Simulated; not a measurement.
Values are calculated unless marked as measured or tabulated.
Species: Po. Configuration: [Hg] 6p4.

Level of theory: scalar-relativistic Kohn-Sham, exchange-only LDA, spin-unpolarised, spherical densities, finite nucleus; Fermi nuclear charge, rms radius 5.5628 fm (a radial shooting solver on a logarithmic mesh with Libxc functionals).

Energy parts (eV):
| part | energy |
|---|---|
| total | -603138.39 |
| kinetic | 686038.72 |
| electron-nucleus | -1509622.58 |
| Hartree | 230844.36 |
| exchange | -10398.88 |

Orbitals (lengths in bohr, moments of r in powers of bohr):
| orbital | occ. | eigenvalue (eV) | <r> |
|---|---|---|---|
| 1s | 2 | -93135.55 | 0.01555 |
| 2s | 2 | -16810.66 | 0.06543 |
| 2p | 6 | -14351.77 | 0.05969 |
| 3s | 2 | -4078.330 | 0.1689 |
| 3p | 6 | -3377.969 | 0.1712 |
| 3d | 10 | -2682.420 | 0.1552 |
| 4s | 2 | -946.2970 | 0.3704 |
| 4p | 6 | -716.7098 | 0.3957 |
| 4d | 10 | -457.0448 | 0.4146 |
| 4f | 14 | -171.7891 | 0.4292 |
| 5s | 2 | -170.4565 | 0.8090 |
| 5p | 6 | -104.8138 | 0.9208 |
| 5d | 10 | -31.9504 | 1.178 |
| 6s | 2 | -15.9849 | 2.057 |
| 6p | 4 | -4.7542 | 2.862 |

The highest occupied level is 6p at -4.754 eV. For comparison, the ionisation energy in NIST's Atomic Spectra Database is 8.418 eV (measured). In exact Kohn-Sham theory the highest level is minus the ionisation energy, but local and semilocal functionals leave it too shallow, through self-interaction and a potential that decays too fast; potentials with the right tail come closer. The density falls to 0.001 e/bohr^3 at r = 4.78 bohr. The electron density at the nucleus is 3.473e+06 e/bohr^3 (large components only).

Beside tabulated values, note that spin-unpolarised runs miss the spin-polarisation part of the exchange energy of open shells, and scalar-relativistic runs lack spin-orbit coupling.

The calculation behind this took 0.19 s (wall time) on one thread (processor not recorded).
